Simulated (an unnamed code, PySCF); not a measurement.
Gas-phase reaction 6 R1 + R2 → 4 P1, each structure at its B3LYP-D3(BJ)/def2-SVP stationary point, reached from a drawn start (curvature not checked).
R1: H2O (SMILES O), charge 0, multiplicity 1.
R2: O6P4 (SMILES O1P2OP3OP1OP(O2)O3), charge 0, multiplicity 1.
P1, H3O3P (SMILES OP(O)O) (charge 0, multiplicity 1, Z-matrix in Å and degrees):
```
P
O 1 1.6524
H 2 0.9677 1 110.43
O 1 1.6525 2 97.75 3 165.70
H 4 0.9677 1 110.42 2 -95.85
O 1 1.6525 2 97.75 3 -95.30
H 6 0.9677 1 110.42 2 165.50
```

P less R. No zero-point or thermal terms. One arrangement of each flexible species, with no search for the lowest.

Cores are frozen in the correlated methods.

Codes used: unnamed code (Gaussian orbitals); PySCF for the D3/D4 terms. No computed number here is a measurement.

Total energies in hartree:

| structure | PBE/def2-TZVPP | B3LYP-D3(BJ)/def2-TZVPP | CCSD(T)/cc-pV(D+d)Z |
|---|---|---|---|
| R1 | -76.380213 | -76.467124 | -76.241267 |
| R2 | -1816.219839 | -1817.385808 | -1814.009778 |
| P1 | -568.632035 | -569.048979 | -567.862321 |

Q: Work out the reaction energy at each level in kJ/mol (1 hartree = 2625.49964 kJ/mol), and say how far PBE/def2-TZVPP lies from CCSD(T)/cc-pV(D+d)Z.

A: 
- PBE/def2-TZVPP: 4 × (-568.632035) − (-1816.219839) − 6 × (-76.380213) = -0.027023 hartree = -70.9 kJ/mol
- B3LYP-D3(BJ)/def2-TZVPP: 4 × (-569.048979) − (-1817.385808) − 6 × (-76.467124) = -0.007364 hartree = -19.3 kJ/mol
- CCSD(T)/cc-pV(D+d)Z: 4 × (-567.862321) − (-1814.009778) − 6 × (-76.241267) = 0.008096 hartree = 21.3 kJ/mol
PBE/def2-TZVPP less CCSD(T)/cc-pV(D+d)Z: -92.2 kJ/mol, and the two differ in sign. This gap mixes method and basis: CCSD(T) is run here in a small double-zeta basis, far from its basis-set limit, and PBE in a triple-zeta one. With six waters consumed, the basis part can be large, so neither the gap nor the change of sign can be put down to the functional alone. CCSD(T)/cc-pV(D+d)Z is only the level counted from, and no exact or measured value.

The unnamed code is a quantum-chemistry and plane-wave program.
